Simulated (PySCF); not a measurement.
BO, SMILES [B]=O (connectivity only; charge and spin as stated), charge +1, multiplicity 1. Heavy atoms are numbered as in [B:1]=[O:2].

The structure is a stationary point at r2SCAN-D4/def2-TZVPD. The multiplicity is an assumed one; other spin states were not compared.

Method: PBE0/def2-TZVPD (PySCF).

Mulliken values depend strongly on the basis, most of all with diffuse functions as here. ESP charges are fitted to the potential on shells at 1.4 to 2.0 van der Waals radii. Atomic charges (e), one atom of each kind:

```json
[
 {"atom": "B1", "meta-Löwdin": "1.10", "Mulliken": "0.77", "ESP fit": "…", "IAO": "1.17"},
 {"atom": "O2", "meta-Löwdin": "-0.10", "Mulliken": "0.23", "ESP fit": "…", "IAO": "-0.17"}
]
```

Question: What belongs in the gaps? (The exact figures need the calculation; the answer reports its results.)

Answer: 
- B1, ESP fit: 1.39
- O2, ESP fit: -0.39
